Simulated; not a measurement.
Gas-phase electronic energies from the program, PBE0-D4/def2-TZVP geometries. CCSD(T)/CBS is the MP2 limit (def2-TZVPP, def2-QZVPP) plus CCSD(T) − MP2 in def2-TZVPP, frozen cores. This one scheme is used for every species. Functionals use def2-TZVPP. B3LYP here is the variant with VWN-RPA as its local correlation; programs differ in this. One conformer a species, not always the lowest.

Consider the ligand exchange at a B–N bond: `CB(N)O` + CH₃SH → `CSB(C)O` + NH₃.

`CB(N)O`:

Cartesian coordinates in Å:
```
C 1.014 0.637 0.123
B -0.242 -0.317 0.061
N -1.400 0.019 -0.658
O -0.259 -1.532 0.713
H 1.904 0.137 -0.273
H 0.883 1.564 -0.440
H 1.245 0.912 1.157
H -2.200 -0.587 -0.699
H -1.498 0.876 -1.169
H 0.554 -1.709 1.185
```

CH₃SH:

Cartesian coordinates in Å:
```
C 0.092 0.403 0.265
S -0.794 -1.112 -0.160
H 1.133 0.202 0.513
H -0.403 0.806 1.149
H 0.029 1.141 -0.534
H -0.057 -1.440 -1.232
```

`CSB(C)O`:

```xyz
12

C     0.464    0.827   -1.657
S     1.134    1.108   -0.003
B     0.198   -0.041    1.048
C    -0.911   -1.005    0.506
O     0.486   -0.058    2.380
H     0.618   -0.204   -1.972
H     1.002    1.488   -2.335
H    -0.597    1.070   -1.695
H    -1.714   -0.453    0.008
H    -1.349   -1.593    1.314
H    -0.507   -1.696   -0.240
H     1.176    0.556    2.646
```

NH₃:

Cartesian coordinates in Å:
```
N 0.142 -0.238 -0.052
H -0.376 -0.291 0.816
H 0.760 0.562 0.020
H -0.526 -0.033 -0.785
```

CCSD(T)/CBS gives +7.8 kcal/mol.

Question: Another level gave +9.3 kcal/mol. Which?
A. HF/def2-TZVPP
B. r2SCANh-D4/def2-TZVPP
C. B3LYP/def2-TZVPP
D. B2PLYP/def2-TZVPP

Answer: D. B2PLYP 9.3, r2SCANh-D4 7.7, HF/def2-TZVPP 12.7, B3LYP 10.5 kcal/mol.

Largest T1 diagnostic among the species: 0.012.

From PBE to PBE0 (25 % exact exchange), in def2-TZVPP and without D4, ΔE moves by +0.9 kcal/mol. At CCSD(T), def2-SVP lies +2.1 kcal/mol from the extrapolated value and def2-TZVPP +0.4 kcal/mol. In def2-TZVPP, CCSD(T) changes the Hartree–Fock value by −4.5 kcal/mol (the triples alone add −1.1 kcal/mol) and MP2 changes it by −5.4 kcal/mol.

CCSD(T)/CBS has its own doubt, a few kJ/mol and more with outer-core shells, so smaller differences from it don't rank the levels.

Wall-clock times of runs on species here (4 to 12 atoms): PBE0-D4/def2-TZVPP single point (4 runs), 0.35 to 3.4 s each on 2 to 4 threads; CCSD(T)/def2-SVP single point (4 runs), 0.2 to 7 s each on 2 to 4 threads; PBE0-D4/def2-TZVP relaxation (4 runs), 2.4 to 46 s each on 2 to 4 threads; CCSD(T)/def2-QZVPP single point (3 runs), 10 to 39 s each on 2 to 4 threads, plus one NVIDIA H100 GPU for one of the runs; MP2/def2-QZVPP single point, 34 s on 4 threads; PBE0-D4/def2-TZVP vibrational analysis (4 runs), 7.5 s to 3.2 min each on 2 to 4 threads. They ran on various AMD EPYC, Arm Neoverse and Intel Xeon processors (where recorded). Some hosts and some GPUs were shared, and the program was a development build.
